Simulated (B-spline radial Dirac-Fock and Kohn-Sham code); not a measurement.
**Ionisation of each subshell: Lr²⁷⁺**

System: the Lr²⁷⁺ ion, [Xe] 4f14 5d8; nuclear rms radius 5.9465 fm (A = 266).

Method: Dirac-Fock energy differences between relaxed states, corrected for Breit and QED terms. Computed with a radial atomic solver. Electron correlation is not included. Energies are counted from the vacuum level. Subshells whose hole state is unreliable or did not converge are left out.

All terms are in eV, carry their sign (relaxation lowers the binding energy) and add up to the binding energy; ⟨r⟩ is the mean radius of the orbital in the initial state.

```
  subshell  −ε (Koopmans)  relaxation    Gaunt  retardation      QED  binding energy  ⟨r⟩ (bohr)
    K (1s)       154921.4     -103.72  -796.62        77.73  -385.77        153713.1       0.011
   L1 (2s)        31070.1      -56.59  -104.02         8.55   -69.03         30849.0       0.047
L2 (2p1/2)        30091.0      -63.46  -172.98        14.57    -9.83         29859.3       0.037
L3 (2p3/2)        23255.4      -54.55  -101.97        25.98    -9.91         23115.0       0.049
   M1 (3s)         8753.4      -27.63   -22.06         1.95   -16.09          8689.5       0.123
M2 (3p1/2)         8302.6      -29.54   -35.82         2.38    -2.79          8236.8       0.115
M3 (3p3/2)         6666.5      -24.87   -20.65         5.52    -2.82          6623.7       0.136
   N1 (4s)         2939.8       -9.00    -5.74         0.54    -4.49          2921.2       0.265
N2 (4p1/2)         2727.7       -9.31    -9.25         0.60    -0.68          2709.1       0.261
N3 (4p3/2)         2268.8       -7.24    -4.91         1.45    -0.73          2257.3       0.299
N6 (4f5/2)         1421.3       -8.38    -0.54        -0.06     0.31          1412.6       0.283
N7 (4f7/2)         1398.6       -8.07     0.00        -0.05     0.23          1390.7       0.288
   O1 (5s)         1214.5       -1.55    -1.72         0.16    -1.33          1210.1       0.522
O2 (5p1/2)         1119.1       -1.54    -2.62         0.17    -0.18          1114.9       0.532
O3 (5p3/2)          984.4       -1.11    -1.39         0.44    -0.20           982.1       0.595
 O4,5 (5d)          825.9       -0.97    -0.62         0.10     0.06           824.5       0.639
```

For the deepest level, K (1s), the Breit terms make up -0.468 % of the binding energy, QED -0.251 % and orbital relaxation -0.067 %.

Going to the tabulated ground configuration of the next ion removes an electron from O4,5 (5d), computed at 824.5 eV. NIST lists 814 ± 4 eV as the ionisation energy of this species (theoretical), -10.45 eV from the computed value. Where a p, d or f shell is open in either ion the computed value averages over both j values and all terms, while the table refers to the lowest levels; that difference holds spin-orbit splitting (largest in heavy or highly charged ions), term energies where several electrons share open shells, and correlation, and it can reach 10 % or more.
